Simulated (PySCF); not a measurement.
## A parent and its derivatives

Computed with PySCF, TDDFT CAM-B3LYP/def2-SVPD, vertical, gas phase, core orbitals frozen in the response. Geometries: GFN2-xTB; one conformer of each isolated species. Triplets are in the Tamm–Dancoff approximation. 'Strongest' means the level of largest summed f among the lowest 8 singlets; it needn't be the same kind of state in each.

Parent: `C=C[Si@@H](O)S`, with lowest singlet excitation energy 5.70 eV, LUMO energy 0.30 eV, oscillator strength of the strongest level 0.24, HOMO energy -8.59 eV, mean static polarisability 75.0 au. Its spectrum: 218 nm (f 0.010); 201 nm (f 0.049); 185 nm (f 0.003); 180 nm (f 0.030); 179 nm (f 0.241).

Shifts from the parent:

```tsv
change	SMILES	Δ S1 (eV)	Δ LUMO (eV)	Δ f (strongest)	Δ HOMO (eV)	Δ α (au)
H on O replaced by C2H5	C=C[Si@@H](S)OCC	+0.40	+0.12	-0.04	-0.05	+23.8
H on O replaced by vinyl	C=CO[Si@@H](S)C=C	+0.11	-0.02	+0.06	+0.06	+22.2
```

(1) Predict the same shifts for this change: H on O replaced by CH3 (`C=C[Si@H](S)OC`).

## Answers

(1) Δ lowest singlet excitation energy +0.43 eV, Δ LUMO energy +0.09 eV, Δ oscillator strength of the strongest level -0.10, Δ HOMO energy -0.07 eV, Δ mean static polarisability +11.6 au. Spectrum: 202 nm (f 0.069); 195 nm (f 0.004); 184 nm (f 0.009); 178 nm (f 0.109); 175 nm (f 0.084). All changes raise S1, and it rises most with H on O replaced by CH3 (+0.43 eV). S1 is simply the lowest singlet of each species and needn't be the same kind of state throughout.

Timing: 4 timed runs behind this (TDDFT CAM-B3LYP/def2-SVPD; inputs of 11 to 17 atoms) took 55 s to 2.5 min of wall time each, on one thread of Intel Xeon at 2.5 GHz. The hosts were shared with other jobs, which can slow a run.
